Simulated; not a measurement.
Values are calculated unless marked as measured or tabulated.
The plutonium ion Pu+, 93 electrons, occupied as [Rn] 5f6 7s1. Code: a radial shooting solver on a logarithmic mesh with Libxc functionals. Model: Dirac Kohn-Sham, LDA (Slater exchange, Perdew-Wang correlation), spin-unpolarised, spherical densities, point nucleus; open shells fill j = l - 1/2 first.

Normalised radial functions P(r) = r R(r) (large component), r in bohr:

r	6p3/2	5f5/2
0.002621	0.0071	0.0000
0.003076	0.0094	0.0000
0.00358	0.0122	0.0000
0.004202	0.0160	0.0000
0.004931	0.0209	0.0000
0.005786	0.0271	0.0000
0.00679	0.0348	0.0000
0.007968	0.0443	0.0001
0.009351	0.0558	0.0001
0.01097	0.0694	0.0002
0.01277	0.0842	0.0004
0.01499	0.1013	0.0007
0.01759	0.1191	0.0011
0.02065	0.1361	0.0019
0.02423	0.1500	0.0033
0.02843	0.1576	0.0055
0.03336	0.1550	0.0092
0.03915	0.1382	0.0151
0.04558	0.1058	0.0238
0.05349	0.0532	0.0377
0.06277	-0.0160	0.0583
0.07366	-0.0935	0.0877
0.08644	-0.1649	0.1279
0.1014	-0.2104	0.1798
0.119	-0.2095	0.2426
0.1397	-0.1492	0.3118
0.1626	-0.0393	0.3756
0.1908	0.1072	0.4279
0.224	0.2397	0.4483
0.2628	0.3035	0.4199
0.3084	0.2578	0.3306
0.3619	0.0991	0.1775
0.4247	-0.1281	-0.0295
0.4984	-0.3408	-0.2674
0.5803	-0.4467	-0.4925
0.6809	-0.3988	-0.6947
0.7991	-0.1859	-0.8337
0.9377	0.1335	-0.8959
1.1	0.4662	-0.8844
1.291	0.7237	-0.8146
1.515	0.8523	-0.7080
1.778	0.8446	-0.5851
2.07	0.7382	-0.4684
2.43	0.5690	-0.3557
2.851	0.3895	-0.2592
3.346	0.2359	-0.1808
3.926	0.1251	-0.1199
4.608	0.0571	-0.0748
5.407	0.0219	-0.0431
6.345	0.0069	-0.0225
7.387	0.0018	-0.0108
8.669	0.0004	-0.0043
10.17	0.0000	-0.0015
11.94	0.0000	-0.0004

6p3/2: eigenvalue -26.234 eV, 4 radial nodes at r = 0.0606, 0.170, 0.389, 0.880 bohr, <r> = 1.86 bohr, 90 % of the charge inside 2.70 bohr. 5f5/2: eigenvalue -8.430 eV, 1 radial node at r = 0.416 bohr, <r> = 1.40 bohr, 90 % of the charge inside 2.33 bohr.

Run time: the calculation behind this needed 0.3 s of wall time on one thread (processor not recorded).
